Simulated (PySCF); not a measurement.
The aim was a calculation of H2N, doublet, at a GFN2-xTB geometry with HF/def2-SVP (PySCF).

The PySCF input:
```python
from pyscf import gto, scf

mol = gto.M(
    atom='''
N     0.00669643    0.12471327    0.03430287
H    -0.85214990   -0.39082144   -0.12434158
H     0.80527491   -0.48217148   -0.11577850
''',
    basis='def2-svp',
    spin=1,
    verbose=4,
)

mf = scf.UHF(mol)
mf.max_cycle = 2
mf.kernel()
```

Output, abridged:

```
PySCF version 2.14.0

[INPUT] verbose = 4
[INPUT] num. atoms = 3
[INPUT] num. electrons = 9
[INPUT] charge = 0
[INPUT] spin (= nelec alpha-beta = 2S) = 1
[INPUT] symmetry False subgroup None
[INPUT] Mole.unit = angstrom
[INPUT] Symbol           X                Y                Z      unit          X                Y                Z       unit  Magmom
[INPUT]  1 N      0.006696430000   0.124713270000   0.034302870000 AA    0.012654418712   0.235673924399   0.064823029587 Bohr   0.0
[INPUT]  2 H     -0.852149900000  -0.390821440000  -0.124341580000 AA   -1.610329928076  -0.738545485208  -0.234971532096 Bohr   0.0
[INPUT]  3 H      0.805274910000  -0.482171480000  -0.115778500000 AA    1.521749034884  -0.911172042276  -0.218789656113 Bohr   0.0

nuclear repulsion = 7.62368604051014
number of shells = 12
number of NR pGTOs = 38
number of NR cGTOs = 24
basis = def2-svp
ecp = {}

******** <class 'pyscf.scf.uhf.UHF'> ********
method = UHF
initial guess = minao
damping factor = 0
level_shift factor = 0
DIIS = <class 'pyscf.scf.diis.CDIIS'>
diis_start_cycle = 1
diis_space = 8
diis_damp = 0
SCF conv_tol = 1e-09
SCF conv_tol_grad = None
SCF max_cycles = 2
direct_scf = True
direct_scf_tol = 1e-13
number electrons alpha = 5  beta = 4
Set gradient conv threshold to 3.16228e-05
init E= -55.2000944102197

cycle= 1 E= -55.5001912014951  delta_E= -0.3  |g|= 0.169  |ddm|= 1.04
cycle= 2 E= -55.5150965603513  delta_E= -0.0149  |g|= 0.042  |ddm|= 0.14
SCF not converged.
SCF energy = -55.5150965603513 after 2 cycles  <S^2> = 0.7521185  2S+1 = 2.0021174
```

Q: Find the mistake and give the fix.

A: max_cycle is too small for the SCF. The run doesn't converge: `SCF not converged.`. Mend: leave the default of 50.
```diff
 mf = scf.UHF(mol)
-mf.max_cycle = 2
 mf.kernel()
```
The mended run converges to -55.51659 Eh.
